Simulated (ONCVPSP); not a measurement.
# Pseudopotential generation for aluminium: ONCV, PBEsol, scalar-relativistic.

```
Element                 : aluminium (Al)
Generator               : ONCVPSP 4.0.1
Type                    : optimised norm-conserving Vanderbilt (ONCV)
Functional              : PBEsol
Relativity              : scalar-relativistic
Frozen core             : [He]
Valence charge          : 11
Reference configuration : 2s2 2p6 3s2 3p1
Partial waves           : 2s+3s: rc 1.15 bohr, ncon 5, nbas 8, qcut 8.4 1/bohr, 2 projectors; 2p+3p: rc 1.25 bohr, ncon 4, nbas 9, qcut 13.4 1/bohr, 2 projectors
Local potential         : polynomial inside 0.80 bohr (lpopt 5, dvloc0 3 Ha)
Core correction         : none
```

All-electron outer shells of the reference configuration (PBEsol, scalar-relativistic, ld1.x):

```tsv
shell	level (eV)	outermost node (bohr)	outermost maximum (bohr)
1s	-1507.83	–	0.08
2s	-107.85	0.16	0.50
2p	-69.54	–	0.43
3s	-7.71	0.80	2.09
3p	-2.69	0.82	2.64
```

(1) Estimate the cutoffs (Ha) at which the residual kinetic energy of the hardest occupied pseudo-wave falls to 1 and 0.1 mHa per electron.

(2) Does the potential have ghost states?

(3) Which valence shell sets the plane-wave cutoff?

Answers

(1) 61 Ha and 70 Ha.

(2) No bound ghost flagged; no localised positive-energy state flagged.

(3) 2p: 61 Ha for 1 mHa per electron, against 51 Ha for 3p.

Its largest configuration-test error is +618 meV (2s2 2p5 3s2 3p1). 1 of 4 tests not solved or not reliable.

Timing: the ONCVPSP run behind this took 3.5 s of wall time on one thread (processor not recorded).
